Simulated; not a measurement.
```xyz
8

C    -0.395    0.906    1.057
O    -0.206   -0.151    0.155
Ga    0.885   -0.190   -1.280
O     0.854   -1.758   -2.157
H     0.479    1.062    1.700
H    -0.625    1.854    0.556
H    -1.244    0.656    1.701
H     0.252   -2.378   -1.733
```

Total charge 0; spin multiplicity 2.

List the PBE0/def2-TZVPP orbital energies in eV. (Best estimate.)

The program gave: α occupied: -10147.26, -1253.03, -1109.20, -1109.15, -1109.10, -522.60, -522.29, -279.27, -151.44, -104.40, -104.26, -104.13, -28.00, -27.34, -23.48, -23.46, -23.38, -23.27, -23.15, -18.72, -13.92, -13.13, -12.45, -12.29, -9.91, -8.99, -8.96, -8.02, -6.51. α empty: -0.91, 0.80, 1.08, 2.15, 3.02, 3.44, 3.66, 3.91. β occupied: -10147.22, -1253.01, -1109.20, -1109.12, -1109.08, -522.46, -522.21, -279.27, -151.37, -104.34, -104.18, -104.12, -27.71, -27.14, -23.37, -23.36, -23.33, -23.17, -23.06, -18.64, -13.57, -12.88, -12.43, -12.18, -9.64, -8.92, -8.36, -7.95. β empty: -3.24, -0.18, 1.11, 1.48, 2.36, 3.29, 3.51, 3.75. ⟨S²⟩ = 0.753.
